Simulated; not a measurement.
Consider the redistribution: `[CH3][Al]([NH2])[AlH2]` + `F[SiH2][NH][AlH2]` → `[AlH2][NH][AlH2]` + `[CH3][Al]([NH2])[SiH2]F`.

Gas-phase electronic energies from the program, PBE0-D4/def2-TZVP geometries. CCSD(T)/CBS is the MP2 limit (def2-TZVPP, def2-QZVPP) plus CCSD(T) − MP2 in def2-TZVPP, frozen cores. DFT in def2-TZVPP. B3LYP here is the variant with VWN-RPA as its local correlation; programs differ in this. Each species was taken in one conformer, which may not be the lowest.

Problem. Is it downhill or uphill in electronic energy at CCSD(T)/CBS, and by how much? (Best estimate.)

Solution. The program gave: Downhill: ΔE = -0.14 eV.

Problem. What do these levels give: PBE-D4, B3LYP-D4, HF/def2-QZVPP, HF/CBS(def2), MP2/CBS(def2), CCSD/CBS(def2)? (Estimate.)

Solution. Computed: PBE-D4 -0.20, B3LYP-D4 -0.21, HF/def2-QZVPP -0.07, HF/CBS(def2) -0.07, MP2/CBS(def2) -0.17, CCSD/CBS(def2) -0.12 eV.

Largest T1 diagnostic among the species: 0.012.

In def2-TZVPP, CCSD(T) changes the Hartree–Fock value by −0.06 eV (the triples alone add −0.01 eV) and MP2 changes it by −0.09 eV. From PBE to PBE0 (25 % exact exchange), in def2-TZVPP and without D4, ΔE moves by +0.04 eV.

Wall times of runs on species here (8 to 12 atoms): PBE-D4/def2-TZVPP single point (4 runs), 1.9 to 3.3 s each; CCSD(T)/def2-TZVPP single point (4 runs), 14 s to 6.6 min each. They ran on 2 to 4 threads of Arm Neoverse V2 or Intel Xeon at 2.8 GHz. The hosts were shared, and the program was a development build.
